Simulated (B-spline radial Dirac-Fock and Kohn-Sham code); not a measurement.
# Photoemission from Ts at 15000 eV, detector at θ = 90°, φ = 0°

System: the free tennessine atom, [Rn] 5f14 6d10 7s2 7p5 (predicted ground configuration). The computed values come from a radial finite-basis atomic code: Dirac-Hartree-Slater photoionisation with a Latter tail; cross sections with all multipoles, angular parameters from the dipole term and its interference with E2. Thresholds are orbital energies of the model. For linearly polarised light dσ/dΩ = σ/(4π) [1 + β P₂(cos θ) + (δ + γ cos²θ) sin θ cos φ], with θ from the polarisation vector and φ the angle between the beam and the projection of the electron momentum on the plane normal to the polarisation. The dipole factor is 1 + βP₂ and the non-dipole term is the rest of the bracket. Open shells are filled statistically over j.

Input file task.json (cfg lists n, l and occupation; rrms is the nuclear radius in fm):

```json
{"items": [{
  "Z": 117,
  "q": 0,
  "cfg": [[1, 0, 2], [2, 0, 2], [2, 1, 6], [3, 0, 2], [3, 1, 6], [3, 2, 10], [4, 0, 2], [4, 1, 6], [4, 2, 10], [4, 3, 14], [5, 0, 2], [5, 1, 6], [5, 2, 10], [5, 3, 14], [6, 0, 2], [6, 1, 6], [6, 2, 10], [7, 0, 2], [7, 1, 5]],
  "A": 294,
  "rrms": 6.1289,
  "do": "xps",
  "hv": [54.8, 60, 63.5, 80, 85.4, 167.0, 200, 307.0, 334.0, 351.0, 561.0, 600, 630.0, 642.0, 644.0, 898.0, 926.0, 1000, 1050.0, 1790.0, 4360.0, 5570.0, 6110.0, 6260.0, 8047.8, 8540.0, 9251.7, 9720.0, 11800.0, 15000]
}]}
```

Launch: `python xray2_run.py task.json out`

| subshell | threshold (eV) | σ (kb) | β | γ | δ | dipole factor | non-dipole term | dσ/dΩ (kb/sr) |
| --- | --- | --- | --- | --- | --- | --- | --- | --- |
| 3s | 12296.9 | 2.88 | 0.93 | 2.24 | 0.003 | 0.537 | +0.003 | 0.124 |
| 3p1/2 | 11818.0 | 4.13 | 1.25 | 0.89 | 0.006 | 0.375 | +0.006 | 0.125 |
| 3p3/2 | 8362.4 | 11.5 | 1.38 | -0.09 | 0.032 | 0.312 | +0.032 | 0.315 |
| 3d3/2 | 7546.0 | 10.8 | 1.23 | 0.39 | 0.193 | 0.386 | +0.193 | 0.498 |
| 3d5/2 | 6990.7 | 12.7 | 1.28 | 0.86 | 0.156 | 0.359 | +0.156 | 0.520 |
| 4s | 3621.2 | 1.06 | 1.17 | 0.89 | -0.028 | 0.417 | -0.028 | 0.0327 |
| 4p1/2 | 3371.8 | 1.46 | 1.65 | 0.08 | -0.043 | 0.173 | -0.043 | 0.0151 |
| 4p3/2 | 2368.2 | 3.30 | 1.60 | 0.09 | 0.045 | 0.199 | +0.045 | 0.0642 |
| 4d3/2 | 1965.0 | 2.58 | 1.43 | 0.92 | 0.165 | 0.284 | +0.165 | 0.0923 |
| 4d5/2 | 1811.0 | 3.06 | 1.31 | 1.26 | 0.144 | 0.343 | +0.144 | 0.119 |
| 4f5/2 | 1282.8 | 0.654 | 0.94 | 1.90 | 0.406 | 0.532 | +0.406 | 0.0488 |
| 4f7/2 | 1236.5 | 0.745 | 0.86 | 1.95 | 0.422 | 0.569 | +0.422 | 0.0588 |
| 5s | 999.2 | 0.346 | 1.21 | 0.64 | -0.031 | 0.394 | -0.031 | 0.0100 |
| 5p1/2 | 882.1 | 0.458 | 1.70 | 0.07 | -0.038 | 0.150 | -0.038 | 0.00409 |
| 5p3/2 | 583.6 | 0.965 | 1.64 | 0.17 | 0.048 | 0.178 | +0.048 | 0.0173 |
| 5d3/2 | 408.6 | 0.675 | 1.47 | 1.03 | 0.156 | 0.266 | +0.156 | 0.0227 |
| 5d5/2 | 367.6 | 0.792 | 1.31 | 1.33 | 0.141 | 0.345 | +0.141 | 0.0306 |
| 5f5/2 | 156.8 | 0.154 | 0.92 | 1.90 | 0.395 | 0.539 | +0.395 | 0.0115 |
| 5f7/2 | 147.3 | 0.174 | 0.85 | 1.95 | 0.413 | 0.577 | +0.413 | 0.0137 |
| 6s | 213.8 | 0.0950 | 1.23 | 0.58 | -0.032 | 0.387 | -0.032 | 0.00269 |
| 6p1/2 | 167.7 | 0.116 | 1.71 | 0.07 | -0.037 | 0.145 | -0.037 | 0.00100 |
| 6p3/2 | 96.38 | 0.217 | 1.66 | 0.19 | 0.049 | 0.172 | +0.049 | 0.00382 |
| 6d3/2 | 39.89 | 0.113 | 1.48 | 1.06 | 0.154 | 0.262 | +0.154 | 0.00374 |
| 6d5/2 | 33.14 | 0.126 | 1.31 | 1.35 | 0.140 | 0.345 | +0.140 | 0.00488 |
| 7s | 27.54 | 0.0171 | 1.23 | 0.56 | -0.032 | 0.385 | -0.032 | 0.000483 |
| 7p1/2 | 15.50 | 0.0139 | 1.71 | 0.07 | -0.036 | 0.143 | -0.036 | 0.000118 |
| 7p3/2 | 6.77 | 0.0176 | 1.66 | 0.19 | 0.049 | 0.171 | +0.049 | 0.000307 |
